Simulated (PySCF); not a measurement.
B(H)(F)2(HOMe) (CH₅BF₂O), SMILES CO.FBF (of its parts, which are bonded in the computed structure), neutral, multiplicity 1. Atoms are numbered in the order given.

```xyz
10

B      0.6537    -0.5143     0.4805
H      1.8062    -0.8383     0.2774
F      0.4400     0.4648     1.4060
F     -0.3047    -1.4724     0.4529
C     -0.9866     0.9343    -1.1183
O      0.3195     0.3367    -1.0172
H     -1.1210     1.7088    -0.3494
H     -1.7001     0.1207    -0.9466
H     -1.1223     1.3481    -2.1273
H      1.0142     1.0013    -1.1396
```

The structure is a stationary point at B3LYP-D3(BJ)/def2-SVP.

Method: B3LYP-D3(BJ)/def2-SVP run with PySCF 2.14.0.

Harmonic, unscaled wavenumbers; measured fundamentals usually lie a few per cent lower.

| mode | ν (cm⁻¹) | IR (km/mol) | Raman (Å⁴/amu) | depolarisation | moving atoms (share of kinetic energy) |
|---|---|---|---|---|---|
| 1 | 66 | 2.6 | 0.2 | 0.74 | F 36 %, H 28 %, C 24 %, O 11 % |
| 2 | 148 | 1.7 | 0.1 | 0.61 | H 85 %, F 9 % |
| 3 | 186 | 0.3 | 0.2 | 0.24 | C 37 %, F 28 %, H 24 %, O 9 % |
| 4 | 307 | 37.4 | 0.6 | 0.75 | F 46 %, O 25 %, H 22 % |
| 5 | 329 | 74.3 | 0.5 | 0.36 | O 58 %, B 16 %, H 13 %, F 13 % |
| 6 | 469 | 66.3 | 0.8 | 0.48 | F 52 %, B 35 %, H 9 % |
| 7 | 585 | 42.6 | 1.1 | 0.74 | F 32 %, H 28 %, B 26 %, O 13 % |
| 8 | 630 | 97.5 | 1.7 | 0.74 | H 57 %, F 21 %, O 12 %, B 9 % |
| 9 | 980 | 210.6 | 9.4 | 0.42 | C 38 %, H 29 %, O 26 % |
| 10 | 1060 | 29.5 | 2.5 | 0.38 | H 34 %, B 34 %, F 30 % |
| 11 | 1069 | 49.3 | 4.7 | 0.43 | H 76 % |
| 12 | 1076 | 38.0 | 5.4 | 0.69 | H 74 %, F 14 % |
| 13 | 1146 | 105.7 | 1.4 | 0.75 | H 45 %, B 23 %, O 16 %, F 8 % |
| 14 | 1175 | 6.4 | 4.9 | 0.75 | H 76 %, C 18 % |
| 15 | 1319 | 244.6 | 4.0 | 0.74 | B 43 %, H 39 %, F 9 % |
| 16 | 1357 | 121.4 | 0.4 | 0.67 | H 60 %, B 21 %, C 9 % |
| 17 | 1452 | 1.8 | 4.7 | 0.73 | H 89 %, C 9 % |
| 18 | 1467 | 2.4 | 12.0 | 0.74 | H 94 % |
| 19 | 1485 | 11.8 | 14.0 | 0.74 | H 97 % |
| 20 | 2565 | 249.2 | 95.4 | 0.16 | H 91 %, B 9 % |
| 21 | 3055 | 22.5 | 114.5 | 0.03 | H 97 % |
| 22 | 3153 | 11.6 | 60.9 | 0.72 | H 90 %, C 10 % |
| 23 | 3191 | 0.9 | 44.3 | 0.70 | H 90 %, C 10 % |
| 24 | 3794 | 96.0 | 56.3 | 0.22 | H 94 % |
